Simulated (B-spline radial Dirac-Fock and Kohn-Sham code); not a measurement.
**Relativistic shifts of the levels of Md⁷⁷⁺**

System: Md⁷⁷⁺ in the configuration 1s2 2s2 2p6 3s2 3p6 3d6.

Both columns are ΔSCF binding energies of the configuration average from a B-spline atomic structure program: non-relativistic Hartree-Fock with a point nucleus, and Dirac-Fock with a finite nucleus and the Coulomb interaction alone, averaged over the two j levels with weights 2j+1.

| shell | Hartree-Fock (eV) | Dirac-Fock (eV) | shift (eV) | shift (%) |
| --- | --- | --- | --- | --- |
| 1s | 128643.9 | 152837.4 | +24193.55 | +18.81 |
| 2s | 27660.7 | 34651.6 | +6990.84 | +25.27 |
| 2p | 27036.1 | 29595.8 | +2559.71 | +9.47 |
| 3s | 10977.6 | 13034.9 | +2057.36 | +18.74 |
| 3p | 10690.9 | 11581.0 | +890.09 | +8.33 |
| 3d | 10234.4 | 10352.2 | +117.74 | +1.15 |

Relativity binds 1s, 2s, 2p, 3s, 3p, 3d more strongly, among those listed most of all 2s in relative terms.

Values without a named source are computed, but for edge energies of neutral atoms, which are taken from tables.
